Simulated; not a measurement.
Gas-phase electronic energies from the program, PBE0-D4/def2-TZVP geometries. CCSD(T)/CBS adds triple-zeta CCSD(T) − MP2 to the extrapolated MP2 energy (def2 sets, frozen cores). DFT in def2-TZVPP. For Se outer-core shells are correlated without core-valence functions, which leaves a few kJ/mol of doubt a bond. Scalar relativity is left out up to krypton. Each species was taken in one conformer, which may not be the lowest. Close contacts that the SMILES don't draw, and that count in the energies: Se···Al 2.72 Å in `[OH][AlH][CH2][SeH]`.

Reaction (redistribution): `C[BH][AlH][OH]` + `NC[SeH]` → `CBN` + `[OH][AlH][CH2][SeH]`

`C[BH][AlH][OH]`:

Cartesian coordinates in Å:
```
C -0.732 -1.430 0.779
B -0.607 0.115 0.655
Al 0.936 1.158 -0.382
O 0.774 1.287 -2.076
H -1.263 -1.782 1.668
H -1.400 -1.666 -0.071
H 0.171 -2.022 0.624
H -1.509 0.753 1.139
H 2.222 1.836 0.282
H 1.410 1.750 -2.620
```

`NC[SeH]`:

Z-matrix (Å, degrees):
```
C
Se 1 1.960
N 1 1.440 2 112.2
H 1 1.091 2 104.7 3 -118.3
H 1 1.095 2 105.8 3 127.9
H 2 1.469 1 95.0 3 -92.8
H 3 1.012 1 111.3 2 65.6
H 3 1.014 1 110.6 2 -174.1
```

`CBN`:

Z-matrix (Å, degrees):
```
C
B 1 1.568
H 1 1.095 2 110.4
H 1 1.096 2 110.3 3 116.2
H 1 1.094 2 114.3 3 -121.9
N 2 1.392 1 122.0 3 122.1
H 2 1.202 1 121.0 3 -57.9
H 6 1.005 2 123.2 1 180.0
H 6 1.007 2 123.1 1 -0.0
```

`[OH][AlH][CH2][SeH]`:

```xyz
9

O     0.090    1.546    1.557
Al    0.485    0.708    0.130
C    -0.964   -0.305   -0.668
Se   -0.149   -1.938    0.152
H     0.749    1.954    2.116
H     1.913    0.809   -0.546
H    -1.928   -0.214   -0.167
H    -1.115   -0.486   -1.728
H     0.920   -2.074   -0.847
```

CCSD(T)/CBS gives -273.7 kJ/mol.

Question: Another level gave -280.6 kJ/mol. Which?
A. PBE-QIDH/def2-TZVPP
B. BHLYP/def2-TZVPP
C. revPBE-D4/def2-TZVPP
D. LDA (SPW92)/def2-TZVPP

Answer: D. LDA (SPW92) -280.6, BHLYP -269.2, PBE-QIDH -276.2, revPBE-D4 -263.5 kJ/mol.

Largest T1 diagnostic among the species: 0.012.

In def2-TZVPP, CCSD(T) changes the Hartree–Fock value by −15.6 kJ/mol (the triples alone add −3.6 kJ/mol) and MP2 changes it by −27.1 kJ/mol. The D4 term adds −3.4 kJ/mol with B3LYP and −1.7 kJ/mol with PBE0; it sums over pairs of atoms, weighted by their polarisabilities, and B3LYP, whose exchange is more repulsive, gets the larger term.

B3LYP here is the variant with VWN-RPA as its local correlation; programs differ in this.

CCSD(T)/CBS has its own doubt, a few kJ/mol and more with outer-core shells, so smaller differences from it don't rank the levels.

Wall-clock times of runs on species here (8 to 10 atoms): revPBE-D4/def2-TZVPP single point (4 runs), 1.6 to 2.4 s each; PBE-D4/def2-TZVPP single point (4 runs), 1.9 to 2.9 s each; PBE0-D4/def2-TZVPP single point (4 runs), 1.8 to 3.4 s each; PBE0-D4/def2-TZVP relaxation (4 runs), 11 to 41 s each; CCSD(T)/def2-TZVPP single point (4 runs), 25 s to 2.3 min each; PBE0-D4/def2-TZVP vibrational analysis (4 runs), 65 s to 2 min each. They ran on 2 to 4 threads of Arm Neoverse V1 or Arm Neoverse V2 (where recorded). Some hosts were shared with other jobs. The program was a development build.
